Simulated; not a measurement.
Someone proposes this structure and relaxes it. [HfCl3(OH)]+ (intended: bonds Hf1–Cl2, Hf1–Cl3, Hf1–Cl4, Hf1–O5, O5–H6), torsions set: Cl2-Hf1-O5-H6 = 90 deg.

```xyz
6

Hf     0.3187    -0.0262     0.0823
Cl     2.2619     0.8430    -0.6317
Cl     0.7401    -0.8114     2.1385
Cl    -0.1003    -1.8486    -1.1596
O     -1.2697     0.8848     0.1234
H     -1.9505     0.9582    -0.5529
```
Charge +1, spin multiplicity 2.

Calculation: B3LYP (VWN5)/def2-TZVP with def2 ECPs, unrestricted as run.

After 15 energy evaluations the energy has fallen by 23.9 kcal/mol and the intended bonds are there. The end point (Cs): minimum. The set torsions now read 140°.

Final geometry:
```xyz
6

Hf     0.1273    -0.2907    -0.1102
Cl     2.2962     0.8260    -0.1258
Cl     1.1397    -0.5218     2.0972
Cl    -0.0485    -2.2122    -1.3659
O     -1.3539     0.8414    -0.1944
H     -2.1606     1.3571    -0.3009
```

At the end point <S²> = 0.76. Spin–orbit coupling is left out, which matters for heavy atoms. The multiplicity was held at 2; other spin states were not compared, and one may lie lower. Bonds are judged by distance (1.2 times the sum of covalent radii, 1.32 for bridging hydrogen, 1.5 where pieces are held stiffly; atoms across a flat four-ring of two O, N, S or halogen bridges, and doubly bridged s-block atoms, are not joined).
